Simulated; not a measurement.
**Molecular dynamics of BCl2H4NO**

Input:

```yaml
crystal:
  periodic: [false, false, false]
  atoms:
    - { symbol: B, position_ang: [-0.093436, 0.272019, 0.245669] }
    - { symbol: "N", position_ang: [-0.060322, 0.055476, 1.783366] }
    - { symbol: H, position_ang: [-0.739609, -0.626332, 2.13814] }
    - { symbol: H, position_ang: [0.86753, -0.147816, 2.172471] }
    - { symbol: Cl, position_ang: [1.502284, 0.062451, -0.592915] }
    - { symbol: Cl, position_ang: [-1.545482, -0.532478, -0.550574] }
    - { symbol: O, position_ang: [-0.425359, 1.832834, 0.424732] }
    - { symbol: H, position_ang: [-1.328702, 2.00316, 0.087184] }
    - { symbol: H, position_ang: [-0.435202, 1.397689, 1.500725] }
basis:
  gaussian: { orbitals: def2-SVP }
hamiltonian:
  xc: pbe
  dispersion: d4
md:
  timestep: 0.5
  n_steps: 200
  ensemble: nve
  temperature: 100.0
  initial_velocities: maxwell_boltzmann
  seed: 7965
```

Command:

```bash
$ dft run input.yaml --threads 2 --pin off --max-ram 3072MiB --backend cpu --events-out ev --progress --plain --runs-dir out
```

It starts at the highest image of a converged band, a first-order saddle point between two minima.

Output, in part (step lines, the closing report, with atoms numbered from 0):

```
md step     0: t =     0.00 fs  T =   100.0 K  F+E_penalty+E_count = -29301.03970330 eV  E_kin = 0.090482 eV  conserved = -29300.94922130 eV  (28 SCF iters)
md step     1: t =     0.50 fs  T =    98.9 K  F+E_penalty+E_count = -29301.03865187 eV  E_kin = 0.089446 eV  conserved = -29300.94920635 eV  (31 SCF iters)
md step     2: t =     1.00 fs  T =    95.7 K  F+E_penalty+E_count = -29301.03573935 eV  E_kin = 0.086575 eV  conserved = -29300.94916430 eV  (31 SCF iters)
md step     3: t =     1.50 fs  T =    91.2 K  F+E_penalty+E_count = -29301.03162564 eV  E_kin = 0.082515 eV  conserved = -29300.94911023 eV  (31 SCF iters)
md step     4: t =     2.00 fs  T =    86.3 K  F+E_penalty+E_count = -29301.02715630 eV  E_kin = 0.078093 eV  conserved = -29300.94906301 eV  (32 SCF iters)
md step     5: t =     2.50 fs  T =    81.8 K  F+E_penalty+E_count = -29301.02306620 eV  E_kin = 0.074028 eV  conserved = -29300.94903788 eV  (32 SCF iters)
md step     6: t =     3.00 fs  T =    78.2 K  F+E_penalty+E_count = -29301.01975127 eV  E_kin = 0.070713 eV  conserved = -29300.94903806 eV  (32 SCF iters)
md step     7: t =     3.50 fs  T =    75.3 K  F+E_penalty+E_count = -29301.01721384 eV  E_kin = 0.068159 eV  conserved = -29300.94905518 eV  (31 SCF iters)
[... lines left out ...]
Total energy: -29301.43168222 eV, -1076.8077530979 hartree
Atom 0 at    -0.168081     0.395973     0.130665 Å, force    -0.026680     1.738047     0.662369 eV/Å
Atom 1 at    -0.131671    -0.019530     1.800903 Å, force     0.137669     0.038575    -0.756901 eV/Å
Atom 2 at    -1.061607    -0.347022     2.141023 Å, force     0.147846     0.924585    -0.267478 eV/Å
Atom 3 at     0.483389    -0.799409     2.099040 Å, force     0.485765     0.698165    -0.251843 eV/Å
Atom 4 at     1.595329     0.126042    -0.593625 Å, force    -1.336894    -0.146276     0.434222 eV/Å
Atom 5 at    -1.631878    -0.625156    -0.497724 Å, force     0.905742     0.597917    -0.061141 eV/Å
Atom 6 at    -0.410879     1.898745     0.362539 Å, force    -0.083981    -2.531692    -0.068309 eV/Å
Atom 7 at     0.120971     2.472811    -0.205590 Å, force     0.182809    -0.148453    -0.368973 eV/Å
Atom 8 at     0.149571     0.990117     2.007152 Å, force    -0.412276    -1.170871     0.678054 eV/Å
Dipole moment:     0.143996    -0.020432     0.984070 e Å
```

The steps, from the saved trajectory:

```
time (fs)  T (K)  potential energy less start (eV)  conserved less start (meV/atom)
        0    100                             0.000                             0.00
        3     78                             0.020                             0.02
        6     68                             0.029                             0.03
        9    114                            -0.012                             0.03
       12    257                            -0.142                             0.04
       15    513                            -0.374                             0.00
       18    844                            -0.675                            -0.21
       21    769                            -0.605                             0.04
       24    874                            -0.702                            -0.18
       27    817                            -0.648                             0.01
       30    826                            -0.658                            -0.04
       33    780                            -0.616                            -0.09
       36    685                            -0.528                             0.09
       39    697                            -0.541                            -0.12
       42    476                            -0.340                             0.01
       45    393                            -0.265                             0.05
       48    572                            -0.429                            -0.17
       51    489                            -0.353                            -0.03
       54    348                            -0.225                            -0.07
       57    403                            -0.275                            -0.06
       60    659                            -0.506                            -0.08
       63    761                            -0.599                            -0.13
       66    675                            -0.521                            -0.05
       69    662                            -0.509                            -0.05
       72    660                            -0.507                            -0.07
       75    645                            -0.494                            -0.06
       78    626                            -0.475                             0.03
       81    713                            -0.556                            -0.10
       84    762                            -0.599                            -0.02
       87    826                            -0.657                            -0.04
       90    867                            -0.695                            -0.14
       93    799                            -0.632                            -0.01
       96    741                            -0.581                            -0.17
       99    545                            -0.403                            -0.07
```

The run went to its last step. The conserved energy stayed within 0.21 meV per atom of its start (net change -0.096 meV per atom), so the integration is sound. The kinetic energy rose, since the run started high on the potential surface and went downhill. A run of 0.1 ps of so small a system gives no equilibrium averages. The orbitals stay closed-shell, which can raise the energy where a bond breaks towards radicals; this wasn't checked here.

Between its relaxed ends the band would form B1–O7, N2–H9 and break O7–H9. These pairs go: B1–O7 1.61 → 1.54 Å, N2–H9 1.42 → 1.07 Å, O7–H9 1.16 → 1.96 Å. In the last frame they stand as after the step (other bonds may differ from the relaxed reactants and products). It ends as one piece, BCl2H4NO. Pairs count as bonded within 1.25 times the sum of covalent radii (0.12 Å more for H–H).

Last frame:

```xyz
9
Properties=species:S:1:pos:R:3
B -0.168 0.396 0.131
N -0.132 -0.019 1.801
H -1.062 -0.347 2.141
H 0.483 -0.799 2.099
Cl 1.595 0.126 -0.594
Cl -1.632 -0.625 -0.498
O -0.411 1.899 0.362
H 0.121 2.473 -0.206
H 0.150 0.990 2.007
```

The run took 5.6 min on 2 threads of Arm Neoverse V1, with other jobs on the host, peak memory 0.14 GiB.
